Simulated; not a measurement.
Q: Neutral roentgenium, configuration [Rn] 5f14 6d9.75 7s1 7p0.25 (fractional occupations, a model configuration). Calculated with a radial shooting solver on a logarithmic mesh with Libxc functionals: Dirac Kohn-Sham, LDA (Slater exchange, Perdew-Wang correlation), spin-unpolarised, spherical densities, finite nucleus; open shells fill j = l - 1/2 first; Fermi nuclear charge, rms radius 6.05 fm (estimated from 0.836 A^(1/3) + 0.57 fm). Some entries of the table are withheld. Estimate them.

| orbital | occ. | eigenvalue (hartree) | <r^2> (bohr^2) | r(max) (bohr) |
|---|---|---|---|---|
| 1s1/2 | 2 | -6856.710 | 0.0001458 | (1) |
| 2s1/2 | 2 | -1386.563 | 0.002073 | 0.03528 |
| 2p1/2 | 2 | -1351.650 | 0.001337 | 0.02312 |
| 2p3/2 | 4 | -973.5899 | 0.002485 | 0.03496 |
| 3s1/2 | 2 | -370.1915 | 0.01368 | 0.1015 |
| 3p1/2 | 2 | -352.8320 | 0.01194 | (2) |
| 3p3/2 | 4 | -261.6651 | 0.01791 | (3) |
| 3d3/2 | 4 | -234.0288 | 0.01311 | 0.08711 |
| 3d5/2 | 6 | -218.2499 | 0.01463 | 0.09276 |
| 4s1/2 | 2 | -104.8614 | 0.06162 | 0.2247 |
| 4p1/2 | 2 | -96.34106 | 0.05973 | 0.2188 |
| 4p3/2 | 4 | -70.47190 | 0.08395 | 0.2610 |
| 4d3/2 | 4 | -57.08786 | 0.07978 | 0.2470 |
| 4d5/2 | 6 | -52.86589 | 0.08670 | 0.2579 |
| 4f5/2 | 6 | -35.27410 | 0.07450 | 0.2109 |
| 4f7/2 | 8 | -34.03685 | 0.07754 | 0.2155 |
| 5s1/2 | 2 | -26.74602 | 0.2390 | 0.4481 |
| 5p1/2 | 2 | -22.94519 | 0.2480 | 0.4521 |
| 5p3/2 | 4 | -15.56855 | 0.3462 | 0.5320 |
| 5d3/2 | 4 | -10.00601 | 0.3930 | 0.5507 |
| 5d5/2 | 6 | -8.95662 | 0.4284 | 0.5736 |
| 6s1/2 | 2 | -4.62620 | 1.014 | 0.8941 |
| 6p1/2 | 2 | -3.28117 | 1.169 | (4) |
| 5f5/2 | 6 | -2.43872 | 0.6104 | 0.6214 |
| 5f7/2 | 8 | -2.22418 | 0.6415 | 0.6343 |
| 6p3/2 | 4 | -1.80331 | 1.796 | (5) |
| 7s1/2 | 1 | -0.33133 | 7.426 | 2.153 |
| 6d3/2 | 4 | -0.32915 | 3.592 | 1.393 |
| 6d5/2 | 5.75 | -0.22675 | 4.409 | 1.489 |
| 7p1/2 | 0.25 | -0.10451 | 13.80 | 2.667 |
| 7p3/2 | 0 | -0.03059 | 31.98 | 3.826 |

A: 
(1) 1s1/2 r(max) (bohr): 0.005418
(2) 3p1/2 r(max) (bohr): 0.09226
(3) 3p3/2 r(max) (bohr): 0.1152
(4) 6p1/2 r(max) (bohr): 0.9403
(5) 6p3/2 r(max) (bohr): 1.139

Cost: the run behind this needed 0.32 s on one thread of Arm Neoverse N1. The host was shared, so the time is rough.
